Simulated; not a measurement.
The gradient vanishes at this geometry of [NH4]+ (point group C4v).

```xyz
5

N      0.0000     0.0000     0.3760
H      0.9595     0.0000    -0.0940
H      0.0000     0.9595    -0.0940
H     -0.9595     0.0000    -0.0940
H      0.0000    -0.9595    -0.0940
```
Charge +1, spin multiplicity 1.

Problem. Is this stationary point a minimum or a saddle point for frozen-core MP2/def2-TZVP, restricted as run? Give the evidence from the Hessian.

Solution. First-order saddle, 1361i cm⁻¹. Modes (cm⁻¹): 1361i, 492, 492, 1107, 1727, 2870 (the lowest ones). The lowest imaginary mode moves mainly H2, H3, H4, H5. Stepping along it and relaxing lowers the energy by 105.7 kcal/mol: the bonds are kept, in a shape that is tetrahedral (that point against this one: H–N 1.02 against 1.07 Å; sorted bond angles differing by up to 31°), and the point group is then Td (minimum).
